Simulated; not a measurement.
Values are calculated unless marked as measured or tabulated.
Pu II, 93 electrons, occupied as [Rn] 5f6 7s1 (the NIST ground configuration).

Code: a radial shooting solver on a logarithmic mesh with Libxc functionals. Model: scalar-relativistic Kohn-Sham, r2SCAN, spin-polarised, spherical densities, finite nucleus; open shells are filled with parallel spins first (spin-orbit coupling, left out, can overturn this in heavy ions); meta-GGA in the generalised Kohn-Sham scheme; Fermi nuclear charge, rms radius 5.8948 fm.

Energy parts (eV):
| part | energy |
|---|---|
| total | -804168.32 |
| kinetic | 953082.88 |
| electron-nucleus | -2041985.77 |
| Hartree | 298097.99 |
| exchange-correlation | -13363.42 |

Orbitals (lengths in bohr, moments of r in powers of bohr; <r^-3> diverges for s and p1/2):
orbital  occ.  eigenvalue (eV)  <r^-3>      <r>       <r^4>   <1/r>
1s up       1        -122315.8       -  0.01322   1.748e-07   127.4
1s down     1        -122315.8       -  0.01322   1.748e-07   127.4
2s down     1        -23100.84       -  0.05548  0.00002367   30.08
2s up       1        -23100.83       -  0.05548  0.00002367   30.08
2p down     3        -19056.23   52100  0.05199  0.00002202   24.83
2p up       3        -19056.22   52100  0.05199  0.00002202   24.83
3s up       1        -5891.747       -   0.1431   0.0008321   11.08
3s down     1        -5890.924       -   0.1431   0.0008319   11.08
3p up       3        -4770.863   12770   0.1478    0.001009   9.606
3p down     3        -4770.004   12770   0.1478    0.001009   9.607
3d up       5        -3825.116    1387   0.1347   0.0007833   8.880
3d down     5        -3824.468    1387   0.1347   0.0007830   8.880
4s up       1        -1531.662       -   0.3092     0.01660   4.836
4s down     1        -1531.261       -   0.3093     0.01661   4.834
4p up       3        -1164.463    3397   0.3336     0.02324   4.240
4p down     3        -1164.198    3394   0.3337     0.02324   4.238
4d up       5        -803.3012   338.3   0.3460     0.02911   3.827
4d down     5        -802.9770   338.0   0.3460     0.02909   3.826
4f up       7        -425.3535   76.12   0.3406     0.03257   3.482
4f down     7        -424.6655   76.09   0.3405     0.03243   3.482
5s up       1        -347.8663       -   0.6426      0.2979   2.180
5s down     1        -345.4836       -   0.6403      0.2934   2.191
5p up       3        -234.0733   806.3   0.7236      0.4922   1.878
5p down     3        -230.6753   818.8   0.7203      0.4837   1.890
5d up       5        -115.4164   66.23   0.8460       1.000   1.565
5d down     5        -111.0763   67.47   0.8422      0.9914   1.576
6s up       1         -57.4771       -    1.418       7.284  0.9321
6s down     1         -53.5771       -    1.442       7.896  0.9131
6p up       3         -30.1827   127.7    1.762       18.61  0.7337
6p down     3         -27.3750   118.8    1.794       19.81  0.7159
7s up       1          -9.4182       -    3.750       360.5  0.3319
5f up       6          -9.2129   6.594    1.381       14.16  0.9816
6d up       0          -7.1719   4.203    2.999       195.1  0.4261
7p up       0          -5.1105   14.45    4.752       925.1  0.2602
5f down     0          -4.8003   6.275    1.471       26.52  0.9499

The highest occupied level is 5f up at -9.213 eV. Spin moment in Bohr magnetons: 7. For comparison, the ionisation energy in NIST's Atomic Spectra Database is 11.5 eV (semi-empirical). In exact Kohn-Sham theory the highest level is minus the ionisation energy, but local and semilocal functionals leave it too shallow, through self-interaction and a potential that decays too fast; potentials with the right tail come closer. The density falls to 0.001 e/bohr^3 at r = 4.56 bohr. The spin density at the nucleus is 194.0 e/bohr^3 (1s 1.0, 2s -0.7, 3s -22.3, 4s 28.9, 5s -98.4, 6s 88.0, 7s 197.5).

Timing: the calculation behind this took 0.33 s (wall time) on one thread of AMD EPYC 7R43. The host was shared with other jobs, which can slow a run.
